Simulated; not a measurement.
The numbers below are computed, except where a source is named.
Pb II, 81 electrons, occupied as [Hg] 5f1 (not the ground configuration).

Level of theory: scalar-relativistic Kohn-Sham, LDA (Slater exchange, VWN5 correlation), spin-polarised, spherical densities, finite nucleus; open shells are filled with parallel spins first (spin-orbit coupling, left out, can overturn this in heavy ions); Fermi nuclear charge, rms radius 5.5012 fm (a radial shooting solver on a logarithmic mesh with Libxc functionals).

Energy parts (eV):
| part | energy |
|---|---|
| total | -567746.00 |
| kinetic | 641056.79 |
| electron-nucleus | -1416289.99 |
| Hartree | 217686.29 |
| exchange-correlation | -10199.09 |

Orbitals (lengths in bohr, moments of r in powers of bohr; r(90%) holds 90 % of the orbital's charge):
orbital  occ.  eigenvalue (eV)       <r^4>  r(90%)   <1/r>
1s down     1        -88018.21   3.545e-07  0.0294   101.2
1s up       1        -88018.21   3.545e-07  0.0294   101.2
2s down     1        -15756.76  0.00005115   0.105   23.77
2s up       1        -15756.76  0.00005115   0.105   23.77
2p down     3        -13529.39  0.00004238   0.100   20.90
2p up       3        -13529.39  0.00004238   0.100   20.90
3s down     1        -3792.155    0.001836   0.256   8.810
3s up       1        -3792.155    0.001836   0.256   8.810
3p down     3        -3153.141    0.002046   0.264   7.976
3p up       3        -3153.141    0.002046   0.264   7.976
3d down     5        -2498.463    0.001570   0.248   7.487
3d up       5        -2498.463    0.001570   0.248   7.487
4s down     1        -867.8639     0.04013   0.551   3.797
4s up       1        -867.8637     0.04013   0.551   3.797
4p down     3        -658.2685     0.05391   0.594   3.413
4p up       3        -658.2682     0.05391   0.594   3.413
4d down     5        -415.0807     0.07246   0.642   3.069
4d up       5        -415.0804     0.07246   0.642   3.069
5s down     1        -157.3855      0.9559    1.21   1.601
5s up       1        -157.3850      0.9559    1.21   1.601
4f down     7        -146.3822      0.1190   0.721   2.676
4f up       7        -146.3820      0.1190   0.721   2.676
5p down     3         -99.0448       1.722    1.41   1.369
5p up       3         -99.0448       1.722    1.41   1.369
5d up       5         -34.2492       6.431    1.96   1.014
5d down     5         -34.2451       6.415    1.96   1.014
6s up       1         -24.0814       42.51    3.15  0.5857
6s down     1         -24.0412       42.00    3.14  0.5867
6p up       0         -13.8811       124.1    4.12  0.4482
6p down     0         -13.7769       119.6    4.08  0.4511
7s up       0          -6.7719        1601    7.82  0.2290
7s down     0          -6.4075        1595    7.81  0.2307
5f up       1          -2.5951        8114    11.8  0.1445
5f down     0          -2.2790       10230    12.6  0.1391

The highest occupied level is 5f up at -2.595 eV. The configuration is held as typed, so some empty levels lie below it. The electron density at the nucleus is 2.943e+06 e/bohr^3 (large components only).

Cost: the run behind this took 0.39 s of wall time on one thread (processor not recorded).
